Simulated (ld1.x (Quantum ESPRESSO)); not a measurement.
# astatine (At), PAW: configuration errors across variants

```json
{
  "Element": "astatine (At)",
  "Generator": "ld1.x (Quantum ESPRESSO) 7.5",
  "Type": "PAW",
  "Functional": "PBE",
  "Relativity": "non-relativistic",
  "Frozen core": "[Xe] 4f14",
  "Valence charge": "17",
  "Reference configuration": "5d10 6s1.5 6p5.5",
  "Partial waves": "6s (bound): rcut 1.90, rcutus 2.10 bohr; 6s channel at 0.3 Ry: rcut 1.90, rcutus 2.10 bohr; 6p (bound): rcut 2.05, rcutus 2.35 bohr; 6p channel at -0.2 Ry: rcut 2.05, rcutus 2.35 bohr; 5d (bound): rcut 1.50, rcutus 1.60 bohr; 5d channel at -2.95 Ry: rcut 1.50, rcutus 1.60 bohr",
  "Local potential": "all-electron potential smoothed inside 1.25 bohr (lloc = -2)",
  "Core correction": "a·sin(br)/r model core, default radius (ld1.x builds one for every PAW set, though the input has nlcc=.false.)",
  "Augmentation charge": "BESSEL, radius 1.45 bohr"
}
```

All-electron excitation energies from the reference (eV): (1) 5d10 6s2 6p5 -4.123; (2) 5d10 6s2 6p4 6.430; (3) 5d10 6s2 6p3 25.019.

2 further variants failed, have other tests or too few solved ones, and are left out.

A true bound ghost makes a file unfit for plane-wave use even where its test errors are small: the radial tests pick states by their node count and pass the ghost by.

Errors AE − PS in meV (a dash: test not solved or not reliable):

```csv
change,(1),(2),(3),bound ghosts
base,+0.2,+0.7,+0.7,s
"all radii but the core radius scaled by about 1.17 (s 2.46, p 2.74, d 1.88 bohr, rcut 2.22/2.40/1.76); local potential all-electron potential smoothed inside 1.46 bohr (lloc = -2); augmentation BESSEL, radius 1.70 bohr",0.0,+0.5,-1.5,s
"all radii but the core radius scaled by about 1.28 (s 2.68, p 3.00, d 2.04 bohr, rcut 2.42/2.62/1.92); local potential all-electron potential smoothed inside 1.60 bohr (lloc = -2); augmentation BESSEL, radius 1.86 bohr",+0.2,+1.2,+5.4,none
"all radii but the core radius scaled by about 1.37 (s 2.88, p 3.22, d 2.20 bohr, rcut 2.60/2.82/2.06); local potential all-electron potential smoothed inside 1.72 bohr (lloc = -2); augmentation BESSEL, radius 1.98 bohr",+0.2,+1.1,+4.5,none
```

Task: Give the same row for: all radii but the core radius scaled by about 1.08 (s 2.28, p 2.54, d 1.72 bohr, rcut 2.06/2.22/1.62); local potential all-electron potential smoothed inside 1.36 bohr (lloc = -2); augmentation BESSEL, radius 1.56 bohr.

Result: +0.1, +0.9, +1.8; bound ghosts: s.

Time and hardware: 5 timed runs behind this needed 1.1 to 1.6 s of wall time each (median 1.2 s), on one thread (processor not recorded).
